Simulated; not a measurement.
These are CAM-B3LYP/cc-pVTZ // B3LYP-D3(BJ)/def2-TZVP values and carry that method's errors.

Input:
```yaml
crystal:
  periodic: [false, false, false]
  atoms:
    - { symbol: B, position_ang: [1.709841, 0.386047, -0.126361] }
    - { symbol: N, position_ang: [0.312995, 0.075255, -0.094339] }
    - { symbol: Si, position_ang: [-1.403987, -0.316101, 0.054998] }
    - { symbol: H, position_ang: [2.038786, 1.53438, -0.111535] }
    - { symbol: H, position_ang: [2.492524, -0.515854, -0.169769] }
    - { symbol: H, position_ang: [-1.454608, -0.355898, 1.552096] }
    - { symbol: H, position_ang: [-1.569598, -1.637973, -0.577008] }
    - { symbol: H, position_ang: [-2.125954, 0.830146, -0.528082] }
basis:
  gaussian: { orbitals: cc-pVTZ }
hamiltonian:
  xc: cam_b3lyp
total_charge: 1
magnetization:
  spin_polarized: true
  initial_magnetization: 2
```

Output:

```
WARN dft: RAYON_NUM_THREADS=2 ignored (pool sized by the plan → 2); use --threads N
Functional definition: CAM-B3LYP
971 factors; their error is unknown
255 factors; integrals over basis functions are off by at most 1.7e-5 eV
mean field evaluation 1: about -10097.2579 eV, gradient 6.0e1 eV
mean field evaluation 2: about -10044.5500 eV, gradient 9.5e1 eV
mean field evaluation 4: about -10114.1033 eV, gradient 4.3e0 eV
mean field evaluation 8: about -10114.4633 eV, gradient 1.1e-1 eV
mean field evaluation 16: about -10114.4726 eV, gradient 3.7e-3 eV
mean field -10114.47257824 eV, -371.7000114145 hartree, gradient 2.6e-5 eV, S^2 2.013792; 0 other end points of the search recorded, 0 dependent functions left out
reference -10114.47271366 eV, -371.7000163911 hartree; 16, 14 occupied and 148, 150 virtual orbitals, 971 factors
Total energy: -10114.47271366 eV, -371.7000163911 hartree
```
